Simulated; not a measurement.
Computed with an electronic-structure code on PBE0-D4/def2-TZVP structures; ΔE is electronic, products minus reactants. CCSD(T)/CBS adds triple-zeta CCSD(T) − MP2 to the extrapolated MP2 energy (def2 sets, frozen cores). DFT in def2-TZVPP. B3LYP here is the variant with VWN-RPA as its local correlation; programs differ in this. Scalar relativity is left out up to krypton. Each species was taken in one conformer, which may not be the lowest.

Reaction (redistribution): `OB(Cl)C[SiH3]` + `[F][Zn-]1[O]C(C(F)(F)F)=CC(C(F)(F)F)=[O+]1` → `O[B-]1(Cl)OC(C(F)(F)F)=CC(C(F)(F)F)=[O+]1` + `[F][Zn][CH2][SiH3]`

(1) Is it downhill or uphill in electronic energy at CCSD(T)/CBS, and by how much? (An estimate is asked.)

(2) What do these levels give: B3LYP-D4, r2SCAN, MP2/def2-TZVPP, CCSD/def2-TZVPP, CCSD(T)/def2-TZVPP, MP2/def2-QZVPP? (Best estimate.)

Largest T1 diagnostic among the species: 0.016.

## Answers

(1) Computed: Uphill: ΔE = +9.2 kcal/mol.

(2) The calculation gave: B3LYP-D4 7.1, r2SCAN 6.1, MP2/def2-TZVPP 5.0, CCSD/def2-TZVPP 9.1, CCSD(T)/def2-TZVPP 7.6, MP2/def2-QZVPP 6.4 kcal/mol.

The D4 term adds −0.8 kcal/mol with B3LYP and −0.5 kcal/mol with PBE0; it sums over pairs of atoms, weighted by their polarisabilities, and B3LYP, whose exchange is more repulsive, gets the larger term. From PBE to PBE0 (25 % exact exchange), in def2-TZVPP and without D4, ΔE moves by +2.2 kcal/mol. In def2-TZVPP, CCSD(T) changes the Hartree–Fock value by −10.7 kcal/mol (the triples alone add −1.5 kcal/mol) and MP2 changes it by −13.4 kcal/mol.

Wall-clock times of runs on species here (9 to 18 atoms): PBE0-D4/def2-TZVPP single point (4 runs), 2.3 to 3.2 s each on 4 to 11 threads, plus one NVIDIA H100 GPU for 2 of the runs; PBE0-D4/def2-TZVP vibrational analysis (2 runs), 2.5 min each on 4 to 11 threads, plus one NVIDIA H100 GPU for one of the runs. They ran on various AMD EPYC and Arm Neoverse processors (where recorded). Some hosts were shared, and the program was a development build.
